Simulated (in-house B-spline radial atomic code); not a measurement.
# Removing one electron from the polonium ion Po⁷²⁺

Closed shell [Ne] 3s2. Computed with an all-electron radial atomic-structure program (B-spline basis): Koopmans values of Dirac-Hartree-Fock plus a diagonal self-energy, in second order or with its direct term screened (direct RPA, with the hole-particle interaction, or full time-dependent Hartree-Fock), linearised in energy; no-pair Dirac-Coulomb Hamiltonian, finite nucleus. Shifts add to the Koopmans value (the ΔSCF shift is orbital relaxation alone); the final value takes TDHF screening with Breit and QED.

Command:
```bash
python run_mb.py task.json out
```
Settings (nuclear radius in fm, box in bohr, cutoff in hartree):
```
basis_form          2
Z                   84
core_configuration  [Ne] 3s2
rms_radius          5.5628
mass_number         209
speed_of_light      137.036
box_radius          1.975
lmax                7
intervals           55
virtual_cutoff      28224.0
```

Cost of the run: 3.5 s on 1 thread of Arm Neoverse V1, with other jobs on the host.

Energies in eV:

| subshell | Koopmans | ΔSCF shift | second order | direct RPA | hole-particle | TDHF | Breit + QED | final |
| --- | --- | --- | --- | --- | --- | --- | --- | --- |
| 3s1/2 | 9568.11 | -0.262 | ? | ? | ? | ? | ? | ? |

**Question.** What does the self-energy do to 3s1/2?

**Answer.** It shifts the removal energy by 3.902 eV in second order, 3.134 with direct RPA, 3.619 with the hole-particle term and 3.793 with TDHF screening (quasi-particle weight 0.996); Breit and QED add -18.524 eV. The final value is 9553.38 eV, against 9550 ± 70 eV (NIST, tabulated theory).
